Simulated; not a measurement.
A trace of molecular dynamics of CH3ClN2OSi (9 atoms, charge 0, multiplicity 1).

All numbers below come from UKS BLYP-D4/STO-3G.

```
ensemble                      : NVE (velocity Verlet)
starting velocities drawn for : 200 K
seed                          : 129755
```

| time (fs) | T (K) | potential energy less start (eV) | conserved less start (meV/atom) |
| --- | --- | --- | --- |
| 0.0 | 200 | 0.000 | 0.00 |
| 8.0 | 1947 | 3.663 | 582.57 |
| 16.0 | 230067 | 18.852 | 25204.55 |
| 24.0 | 471594 | 17.471 | 49333.05 |
| 32.0 | 468050 | 21.036 | 49372.90 |
| 40.0 | 468408 | 22.215 | 49539.84 |
| 48.0 | 466863 | 26.025 | 49807.87 |
| 56.0 | 464667 | 27.924 | 49798.15 |
| 64.0 | 464430 | 28.137 | 49797.97 |
| 72.0 | 465977 | 26.759 | 49800.40 |
| 80.0 | 470087 | 22.138 | 49700.08 |
| 88.0 | 489637 | 27.949 | 52311.44 |
| 96.0 | 486078 | 30.436 | 52230.02 |
| 104.0 | 484744 | 31.652 | 52230.91 |
| 112.0 | 483213 | 33.057 | 52233.18 |
| 120.0 | 482147 | 34.025 | 52233.58 |
| 128.0 | 481538 | 34.571 | 52232.92 |
| 136.0 | 481084 | 34.979 | 52232.70 |
| 144.0 | 480742 | 35.020 | 52231.79 |
| 152.0 | 480523 | 35.217 | 52231.68 |
| 160.0 | 480343 | 35.384 | 52232.11 |

**Question.** Is this trajectory sound?

**Answer.** The conserved energy changed by up to 52000 meV per atom, so the integration failed: the time step of 4 fs is too long for the fastest motions that this run met, and the later frames carry no physical meaning.

The run took 6 min on 1 thread of Intel(R) Xeon(R) 6975P-C (Granite Rapids), with other jobs on the host, peak memory 0.14 GiB.
